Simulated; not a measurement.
Input:

Input:
```yaml
crystal:
  periodic: [false, false, false]
  atoms:
    - {symbol: Al, position_ang: [-0.00121496, -0.01498404, 1.29421651]}
    - {symbol: Al, position_ang: [0.00121496, 0.01498404, -1.29421651]}
    - {symbol: H, position_ang: [1.34717406, -0.03150224, 2.13754455]}
    - {symbol: H, position_ang: [-1.35118512, -0.01796590, 2.13516815]}
    - {symbol: H, position_ang: [0.00875948, 1.37382376, -2.12073067]}
    - {symbol: H, position_ang: [-0.00474843, -1.32435563, -2.15198203]}
basis:
  gaussian:
    orbitals: def2-TZVPD
hamiltonian:
  xc: {name: BHLYP}
total_charge: 1
magnetization: {spin_polarized: true, initial_magnetization: 1}
```

Q: Predict the final energy.

A: -486.89646 Eh (BHLYP/def2-TZVPD). The basis has 122 functions.

This state (charge 1, doublet) is run at the relaxed geometry of the species with charge 0 and multiplicity 1.
